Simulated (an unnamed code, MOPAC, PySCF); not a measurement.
W@Si12, neutral singlet in the gas phase. The multiplicity was assumed; other spin states weren't computed. In the def2 sets core potentials replace the inner electrons of W.

Cartesian coordinates (Å):
```xyz
13

W      0.0000     0.0000    -0.0001
Si     2.3799    -0.0024     1.2041
Si     1.1909     2.0566     1.2091
Si    -1.1868     2.0577     1.2126
Si    -2.3762    -0.0011     1.2100
Si    -1.1886    -2.0609     1.2055
Si     1.1891    -2.0604     1.2039
Si     2.3757     0.0010    -1.2109
Si     1.1879     2.0609    -1.2061
Si    -1.1898     2.0613    -1.2024
Si    -2.3794     0.0026    -1.2050
Si    -1.1903    -2.0565    -1.2096
Si     1.1874    -2.0585    -1.2111
```
Charge 0, multiplicity 1.

All levels are single points at this geometry (r2SCAN-D4/def2-SVP); Pople sets use spherical d functions. Orbital energies aren't observables, and empty levels follow the basis.

| level | HOMO (eV) | LUMO (eV) | gap (eV) | dipole (D) | vertical IE, Delta-SCF (eV) |
|---|---|---|---|---|---|
| B3LYP-D3(BJ)/def2-TZVP in the unnamed code | -6.22 | -3.49 | 2.73 | 0.00 | 7.54 |
| r2SCAN-D4/def2-TZVP in the unnamed code | -5.92 | -4.16 | 1.76 | 0.00 | – |
| B3LYP/6-31G* (LANL2DZ on W) in PySCF | -6.23 | -3.54 | 2.69 | 0.00 | – |
| PBE/6-31G* (LANL2DZ on W) in PySCF | -5.74 | -4.36 | 1.39 | 0.01 | – |
| HF/6-31G* (LANL2DZ on W) in PySCF | -7.48 | -0.89 | 6.59 | 0.00 | – |
| PM7 in MOPAC | -7.77 | -2.60 | 5.16 | 0.00 | – |

The unnamed code is an electronic-structure program.
